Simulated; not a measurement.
Sn(vinyl)(NHEt)3 (C8H21N3Sn), relaxed as a singlet with RKS PBE-D4/def2-SVP, starting from the GFN2-xTB geometry. Force threshold 0.03 eV/Å.

In the def2 sets Sn takes a core potential; there is no spin–orbit coupling.

Start:

```xyz
33

Sn   -0.1586   -0.0329    0.0507
C    -1.7549   -1.4098   -0.5928
C    -1.9706   -2.5914   -0.0513
H    -2.3626   -1.0638   -1.4208
H    -1.3777   -2.9566    0.7701
H    -2.7532   -3.2464   -0.4127
N     0.6382   -0.9193    1.7342
C     1.9876   -0.6033    2.1537
C     2.1540    0.7928    2.7390
H     0.0224   -0.8104    2.5343
H     2.2819   -1.3535    2.8972
H     2.6375   -0.7124    1.2861
H     1.9015    1.5324    1.9804
H     3.1810    0.9507    3.0586
H     1.4957    0.9267    3.5964
N    -0.6797    1.9852    0.2506
C    -1.8543    2.5167   -0.4025
C    -3.1789    2.1116    0.2340
H    -0.7198    2.2412    1.2319
H    -1.7693    3.6098   -0.3872
H    -1.8362    2.1995   -1.4465
H    -3.2905    1.0291    0.2118
H    -4.0111    2.5613   -0.3012
H    -3.2137    2.4380    1.2711
N     1.4982    0.1139   -1.1537
C     2.0516   -1.0508   -1.8083
C     1.2711   -1.5283   -3.0276
H     1.3982    0.8625   -1.8305
H     3.0750   -0.8015   -2.1117
H     2.1082   -1.8546   -1.0727
H     0.2659   -1.8242   -2.7316
H     1.7659   -2.3813   -3.4846
H     1.1971   -0.7310   -3.7645
```

```csv
step,energy (eV),largest force component (eV/Å),SCF passes
1,-18912.5118,1.746,24
2,-18912.7883,0.299,20
3,-18912.8057,0.302,21
4 (rejected),-18912.7933,0.554,21
5,-18912.8202,0.105,21
6,-18912.8240,0.097,21
7,-18912.8262,0.060,22
8,-18912.8282,0.039,21
9,-18912.8291,0.039,22
10,-18912.8299,0.046,22
11,-18912.8303,0.071,20
12,-18912.8308,0.038,20
13 (rejected),-18912.8308,0.036,22
14,-18912.8314,0.013,23
```

Force components are those of the run's own axes.

End:

```tsv
atom	x (Å)	y (Å)	z (Å)
Sn1	-0.076	-0.035	-0.012
C2	-1.684	-1.331	-0.634
C3	-1.823	-2.542	-0.063
H4	-2.386	-1.006	-1.424
H5	-1.131	-2.891	0.725
H6	-2.630	-3.239	-0.356
N7	0.581	-0.881	1.755
C8	1.892	-0.514	2.280
C9	1.987	0.877	2.920
H10	-0.139	-0.871	2.489
H11	2.211	-1.281	3.025
H12	2.620	-0.576	1.443
H13	1.788	1.672	2.169
H14	2.995	1.065	3.345
H15	1.248	0.994	3.741
N16	-0.578	1.983	0.007
C17	-1.888	2.399	-0.482
C18	-3.084	2.070	0.421
H19	-0.381	2.400	0.926
H20	-1.869	3.499	-0.670
H21	-2.050	1.942	-1.486
H22	-3.181	0.973	0.570
H23	-4.039	2.444	-0.006
H24	-2.960	2.534	1.424
N25	1.649	-0.057	-1.140
C26	2.013	-1.225	-1.933
C27	1.201	-1.443	-3.216
H28	1.728	0.814	-1.679
H29	3.096	-1.158	-2.198
H30	1.930	-2.127	-1.286
H31	0.127	-1.602	-2.983
H32	1.561	-2.327	-3.785
H33	1.275	-0.559	-3.885
```

By distances, no bond broke or formed. The bond that changes most is Sn1–C2, from 2.20 to 2.16 Å (atoms count from 1).

No frequencies were taken in this run, so the end may be a saddle point.

It took 37 s on 2 threads of AMD EPYC 7R13 on a shared host and a share (18 GiB) of an NVIDIA H100 80GB HBM3, peak host memory 0.93 GiB.
